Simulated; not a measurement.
Results of a calculation; reference values are marked as such.
Species: the phosphorus ion P7+. Configuration: [He] 2s2 2p4 (the NIST ground configuration).

Level of theory: Dirac Kohn-Sham, HCTH/407, spin-unpolarised, spherical densities, point nucleus; open shells fill j = l - 1/2 first (a radial shooting solver on a logarithmic mesh with Libxc functionals).

Energy parts (Ry):
| part | energy |
|---|---|
| total | -635.07624 |
| kinetic | 637.68697 |
| electron-nucleus | -1411.14035 |
| Hartree | 174.87850 |
| exchange-correlation | -36.50136 |

Orbitals (lengths in bohr, moments of r in powers of bohr):
\begin{tabular}{lrrr}
orbital & occ. & eigenvalue (Ry) & <r^2> \\ \hline
1s1/2 & 2 & -167.6893 & 0.01440 \\
2s1/2 & 2 & -24.86799 & 0.2804 \\
2p1/2 & 2 & -21.59880 & 0.2372 \\
2p3/2 & 2 & -21.51809 & 0.2390 \\
\end{tabular}

The highest occupied level is 2p3/2 at -292.77 eV. Summed over all electrons, <r^2> = 1.542 bohr^2, which gives a Langevin (diamagnetic) susceptibility term of -1.22 x 10^-6 cm^3/mol.

The run behind this needed 0.04 s (wall time) on one thread of Intel Xeon Platinum 8488C. The host was shared with other jobs, which can slow a run.
